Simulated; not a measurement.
The gradient vanishes at this geometry of GeH3O4.

```xyz
8

O     -1.6251     0.5927     0.7811
Ge    -0.0047     0.1455     0.1275
O     -0.3311    -0.5571    -1.4656
O      1.1423     1.4442    -0.1318
O      0.7344    -0.8870     1.3484
H     -1.0974    -1.1418    -1.4816
H      1.0963     1.7979    -1.0276
H      0.0854    -1.3943     1.8494
```
Charge 0, spin multiplicity 2.

Task: Is this stationary point a minimum or a saddle point for B3LYP (VWN5)/def2-TZVP, unrestricted? Give the evidence from the Hessian.

Result: Minimum. Harmonic wavenumbers (cm⁻¹): 100, 142, 187, 216, 249, 255 (the lowest ones). Another start of this set ends 0.85 kcal/mol lower at this level (same bonds; that end against this one: another conformation or arrangement; C1). At this point <S²> = 0.75.
